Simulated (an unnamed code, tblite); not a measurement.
Forces on V(OPh)Cl3 (C6H5Cl3OV) at its PBE-D4/def2-SVP geometry. The state is a doublet with charge 0.

The xTB rows come from tblite.

GFN1-xTB (tblite), largest force 1.62 eV/Å:

```xyz
16
positions Å, forces eV/Å
V    -0.157   -1.240    2.797   -0.723    0.793   -0.501
O    -0.716   -0.195    1.503    1.118   -0.273   -1.142
C    -0.350    0.145    0.241   -0.536   -0.192    1.200
C    -1.180    1.049   -0.457    0.161    0.049   -0.332
C    -0.838    1.425   -1.760    0.096   -0.144    0.163
C     0.321    0.910   -2.368   -0.091   -0.064    0.262
C     1.141    0.011   -1.665   -0.166    0.035    0.167
C     0.815   -0.379   -0.361   -0.126    0.225   -0.291
H    -2.079    1.435    0.043    0.458   -0.193   -0.263
H    -1.482    2.129   -2.308    0.334   -0.352    0.258
H     0.585    1.210   -3.393   -0.132   -0.155    0.525
H     2.047   -0.394   -2.138   -0.453    0.209    0.223
H     1.448   -1.081    0.199   -0.243    0.289   -0.255
Cl    1.875   -0.600    3.186    0.172    0.062    0.109
Cl   -0.064   -3.209    1.901   -0.029   -0.216   -0.030
Cl   -1.367   -1.216    4.581    0.159   -0.075   -0.093
```

GFN2-xTB (tblite), largest force 1.42 eV/Å:

```
V -0.568 0.719 -0.579
O 1.175 -0.643 -0.473
C -0.496 -0.141 1.029
C 0.231 0.069 -0.475
C 0.142 -0.158 0.122
C -0.118 -0.063 0.301
C -0.226 0.086 0.150
C -0.043 0.199 -0.364
H 0.515 -0.215 -0.301
H 0.411 -0.438 0.328
H -0.171 -0.186 0.647
H -0.569 0.261 0.283
H -0.298 0.288 -0.178
Cl -0.826 -0.320 -0.044
Cl -0.033 0.740 0.473
Cl 0.873 -0.198 -0.922
```

r2SCAN-D4/def2-TZVP (unnamed code), largest force 0.55 eV/Å:

```
V 0.050 -0.046 0.030
O 0.051 0.106 -0.304
C 0.113 0.100 -0.390
C 0.071 -0.046 0.001
C 0.044 -0.069 0.083
C -0.023 -0.031 0.095
C -0.074 0.027 0.054
C -0.074 0.067 -0.035
H 0.437 -0.182 -0.256
H 0.322 -0.354 0.280
H -0.133 -0.152 0.517
H -0.455 0.203 0.238
H -0.294 0.338 -0.286
Cl -0.092 -0.024 0.016
Cl -0.019 0.072 0.059
Cl 0.077 -0.009 -0.102
```

Wall times with 16 atoms in the input: r2SCAN-D4/def2-TZVP single point in the unnamed code, 39 s on 6 threads, on Intel Xeon at 2.7 GHz. The times give a sense of scale. The hosts were shared, so the times are rough. The unnamed code was a development build.
